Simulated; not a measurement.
Results of a calculation; reference values are marked as such.
Successive ionisation energies (eV) of one element, from differences of total energies of ions in their ground configurations, starting at charge 22: 594.90, 625.68, 664.38, 696.47, 728.85, 761.49, 794.32, 979.93, 1015.6, 1051.2, 1094.7, 1131.3, 1167.8, 1364.5, 1407.4, 1671.6, 1741.7, 1812.7, 1884.8, 1957.7, 2031.6, 2106.4. Code: a radial shooting solver on a logarithmic mesh with Libxc functionals. Model: scalar-relativistic Kohn-Sham, LDA (Slater exchange, VWN5 correlation), spin-polarised, spherical densities, finite nucleus; open shells are filled with parallel spins first (spin-orbit coupling, left out, can overturn this in heavy ions); Fermi nuclear charge, rms radius 5.82 fm (estimated from 0.836 A^(1/3) + 0.57 fm). Which element is it?

Answer. Berkelium (Z = 97). The first species listed is Bk22+ in [Xe] 4f14 5d7, the last Bk43+ in [Kr] 4d10 4f8.

Run times: 23 timed runs behind this took 0.21 to 0.3 s of wall time each (median 0.25 s), on one thread (processor not recorded).
